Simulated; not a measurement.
CH4OSeSi can be A, `[SeH][SiH]1CO1`, or B, `OC1[SiH2][Se]1`.

Computed with an electronic-structure code on PBE0-D4/def2-TZVP structures; ΔE is electronic, products minus reactants. CCSD(T)/CBS adds triple-zeta CCSD(T) − MP2 to the extrapolated MP2 energy (def2 sets, frozen cores). DFT in def2-TZVPP. B3LYP here is the variant with VWN-RPA as its local correlation; programs differ in this. For Se outer-core shells are correlated without core-valence functions, which leaves a few kJ/mol of doubt a bond. Scalar relativity is left out up to krypton. One conformer a species, not always the lowest.

Task: Which is lower in electronic energy at CCSD(T)/CBS, and by how much? (An estimate is asked.)

Result: Computed: A, by 14.7 kcal/mol.

Task: Give E(B) − E(A) in kcal/mol with HF/def2-TZVPP, B3LYP, ωB97M-V, BLYP-D4, CCSD/def2-TZVPP, PBE-D4, MP2/def2-TZVPP. (An estimate is asked.)

Result: The calculation gave: HF/def2-TZVPP 16.6, B3LYP 14.9, ωB97M-V 15.5, BLYP-D4 14.0, CCSD/def2-TZVPP 15.8, PBE-D4 12.5, MP2/def2-TZVPP 14.7. None reverses the order clearly.

Task: Does the order hold for the free energy at 298.15 K (harmonic terms from PBE0-D4)? (An estimate is asked.)

Result: The calculation gave: Yes: G(B) − G(A) = +15.8 kcal/mol, for one conformer each.

Largest T1 diagnostic: 0.012.

Leaving LDA and LC-ωPBE aside and taking each functional with its dispersion term where it has one, the values, not all of them listed here, spread over 3.8 kcal/mol, from revPBE-D4 to B97M-V. LDA lies −1.1 kcal/mol from PBE without D4. At CCSD(T), def2-SVP lies −3.2 kcal/mol from the extrapolated value and def2-TZVPP +0.3 kcal/mol.

Wall-clock times of runs on species here (8 atoms): revPBE-D4/def2-TZVPP single point (2 runs), 1.4 to 1.8 s each; LC-wPBE/def2-TZVPP single point (2 runs), 1.9 to 2.3 s each; wB97M-V/def2-TZVPP single point (2 runs), 8 to 9.5 s each; PBE0-D4/def2-TZVP vibrational analysis (2 runs), 79 s to 1.7 min each. They ran on 4 threads of Arm Neoverse V1 or Arm Neoverse V2. The hosts were shared with other jobs. The program was a development build.
